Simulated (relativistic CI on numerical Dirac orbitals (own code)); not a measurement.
These numbers are calculated, not measured: Dirac-Coulomb-Breit CI, KLI orbitals optimised for each configuration, model QED (radiative potential, 1s self-energy scaled to tabulated hydrogen-like ionisation energies up to Z = 110 and extrapolated), unscaled Slater integrals (own radial code, finite nucleus).

The strongest absorption lines from the ground level of an ion, among the configurations computed and to levels below about 48000 eV (vacuum wavelength in Å, gf): 0.2662 (0.19), 0.3256 (0.062), 0.3276 (0.72), 0.3624 (0.12), 0.3639 (0.37), 0.3642 (0.067), 0.8969 (0.43), 0.8973 (0.85).

(1) Which ion is it?
A. Mc¹⁰⁸⁺
B. Mc¹¹⁰⁺
C. Mc¹¹²⁺
D. Bk⁹²⁺

Answers

(1) B. Mc¹¹⁰⁺ has 5 electrons and the ground level 2s2 2p 2P°_1/2; the strongest line goes to 2s 2p2 2D_3/2. The pattern of lines fixes the number of electrons, and along that sequence the line energies rise steadily with the charge (about as its square where n changes within one kind of shell, about linearly where n is kept but much faster in heavy ions where fine structure, which grows about as Z⁴, sets the gap, and irregularly where shells cross), which fixes Z. Configurations outside the model, such as inner-shell arrays, can give stronger lines. At this charge energies of transitions that change n are usually good to better than 1 %, and those within a shell (Δn = 0) to a few per cent.

LS names give the leading component of a level, which can be under half, so a name can repeat, a term be missing and a line seem to break the LS rules.

The calculation behind this took 0.93 s (wall time) on one thread (processor not recorded).
